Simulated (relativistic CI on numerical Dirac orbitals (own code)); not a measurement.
## One change at a time: Ra²⁺

Base calculation: Dirac-Coulomb-Breit CI, orbitals from a KLI potential per configuration, model QED, valence Slater integrals scaled by 0.85, P86 correlation energy added to each configuration.

Configurations in the expansion (outside the closed core [Xe] 4f14 5d10): 6s2 6p6, 6s2 6p5 6d, 6s2 6p5 6f, 6s2 6p5 7s, 6s2 6p5 7p, 6s2 6p5 5f, 6s 6p6 6d, 6s2 6p5 8s, 6s2 6p5 7d, 6s2 6p5 8p, 6s2 6p5 8d, 6s2 6p5 5g, 6s2 6p5 7f. Double excitations out of closed p, d and f shells are left out; levels of such configurations are missing from the list, as are those of other unlisted configurations, and high levels can miss mixing partners.

The lowest level and the first level of each name with at least 55 % of one term (blank where a level has no safe partner in the second run):

```
           Level  Base (cm⁻¹)  Shift (cm⁻¹)
    6s2 6p6 1S_0          0.0           0.0
6s2 6p5 6d 3P°_0     120017.7       +1102.3
6s2 6p5 6d 3P°_1     121792.6        +947.3
6s2 6p5 7s 3P°_2     123324.3        +683.1
6s2 6p5 6d 3F°_4     126872.5        +536.8
6s2 6p5 6d 3F°_3     128024.5        +169.7
6s2 6p5 7s 1P°_1     129479.5        -234.6
6s2 6p5 6d 3D°_3     134189.5        -331.8
 6s2 6p5 5f 3D_1     157254.3       +1199.3
 6s2 6p5 5f 3D_2     160379.6        +860.6
 6s2 6p5 7p 3D_3     160534.3        +131.5
 6s2 6p5 7p 1P_1     161143.8          -5.2
 6s2 6p5 5f 3G_5     162558.6        +483.3
 6s2 6p5 7p 3P_2     162846.2        -142.9
 6s2 6p5 5f 3G_4     164170.9        +251.0
 6s2 6p5 5f 3D_3     164511.4        +389.0
 6s2 6p5 7p 1S_0     166378.1        -604.2
 6s2 6p5 5f 3F_4     169990.0        -447.1
6s2 6p5 6d 3F°_2     175835.0        +268.2
6s2 6p5 7s 3P°_0     176453.0         +54.1
6s2 6p5 7s 3P°_1     177260.9         -54.2
6s2 6p5 8s 3P°_2     190615.3         +26.3
```

Correlation outside the listed configurations is missing or only estimated: errors of thousands of cm⁻¹ between configurations and terms are usual at this charge. Rates and lifetimes follow the computed energies and can be off by large factors. The fine structure of a lone outer electron comes out too small, for d and f at times inverted, and misplaced configurations move strength between like terms.

Task: One thing was changed in a second run, which moved the levels as shown. Which?
A. Slater integrals left unscaled
B. valence Slater integrals scaled by 0.75
C. Breit term removed
D. QED terms removed
E. configuration mixing switched off

Result: B. Valence Slater integrals scaled by 0.75. Scaling acts on the splittings between terms and on the mixing, and leaves the fine structure of pure LS terms nearly alone; in jj coupling it moves the levels of one term differently.

LS names give the leading component of a level, which can be under half, so a name can repeat, a term be missing and a line seem to break the LS rules.

Cost: two timed runs behind this took 2.9 s of wall time each, on one thread of Arm Neoverse N1. The hosts were shared with other jobs.
